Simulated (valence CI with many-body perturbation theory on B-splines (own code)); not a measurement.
Values are calculated unless marked as measured or tabulated.
**Energy levels of Ra LXXXIV**

Level of theory: valence CI with perturbative core correlation (CI+MBPT): three valence electrons over a frozen Dirac-Fock core [He], a basis of 11 s, 11 p, 9 d, 7 f, 5 g, 2 h, 1 i functions for each j, with the one-electron correlation potential Σ1, the two-electron term Σ2, the three-electron term Σ3, Breit, model QED; selected CI, second order for the rest (own B-spline code, finite nucleus).

No measured spectrum was set against this ion. As an estimate, large intervals hold to a few tenths of a per cent, small ones and those within an open d or f shell to about a per cent.

Levels 91 to 103 of 103, with energies above the lowest level, (2s^2 2p1/2) J=1/2. "Leading %" is the weight of the configuration and term that name the level; weights of strongly mixed levels are sums over their largest components and can fall short. In the jj column 3d3/2^4 stands for four electrons in 3d with j = 3/2.

| No. | Configuration | Term | J | E (× 10³ cm⁻¹) | Leading % | g | Leading jj | Second component |
| --- | --- | --- | --- | --- | --- | --- | --- | --- |
| 91 | 2s 2p 3d | 2P° | 3/2 | 171220 | 70 | 1.248 | 2s 2p3/2 3d5/2 (100 %) | 9 % 2s 2p 3d 4D° |
| 92 | 2p2 3d | 2G | 7/2 | 171240 | 57 | 0.976 | 2p1/2 2p3/2 3d3/2 (100 %) | 25 % 2p2 3d 2F |
| 93 | 2p2 3d | 2D | 5/2 | 171390 | 38 | 1.098 | 2p1/2 2p3/2 3d3/2 (100 %) | 31 % 2p2 3d 2F |
| 94 | 2p2 3d | 2D | 3/2 | 171440 | 47 | 1.084 | 2p1/2 2p3/2 3d3/2 (100 %) | 19 % 2p2 3d 2P |
| 95 | 2p2 3d | 2P | 1/2 | 171550 | 40 | 1.526 | 2p1/2 2p3/2 3d3/2 (100 %) | 30 % 2p2 3d 4P |
| 96 | 2p2 3d | 4D | 7/2 | 173020 | 47 | 1.284 | 2p1/2 2p3/2 3d5/2 (100 %) | 39 % 2p2 3d 4F |
| 97 | 2p2 3d | 2G | 9/2 | 173150 | 66 | 1.149 | 2p1/2 2p3/2 3d5/2 (100 %) | 34 % 2p2 3d 4F |
| 98 | 2p2 3d | 2P | 3/2 | 173200 | 43 | 1.300 | 2p1/2 2p3/2 3d5/2 (100 %) | 23 % 2p2 3d 4P |
| 99 | 2p2 3d | 2F | 5/2 | 173210 | 44 | 1.105 | 2p1/2 2p3/2 3d5/2 (100 %) | 18 % 2p2 3d 4D |
| 100 | 2p2 3d | 2D | 5/2 | 173360 | 53 | 1.257 | 2p1/2 2p3/2 3d5/2 (100 %) | 33 % 2p2 3d 4P |
| 101 | 2p2 3d | 2F | 7/2 | 173420 | 72 | 1.115 | 2p1/2 2p3/2 3d5/2 (100 %) | 13 % 2p2 3d 4F |
| 102 | 2p2 3d | 2D | 3/2 | 173520 | 58 | 0.947 | 2p1/2 2p3/2 3d5/2 (100 %) | 28 % 2p2 3d 2P |
| 103 | 2p2 3d | 2P | 1/2 | 173570 | 55 | 1.250 | 2p1/2 2p3/2 3d5/2 (100 %) | 38 % 2p2 3d 2S |

Run time: the run behind this took 1.8 min of wall time on one thread of AMD EPYC 9R14 (Zen 4). The host was shared with other jobs.
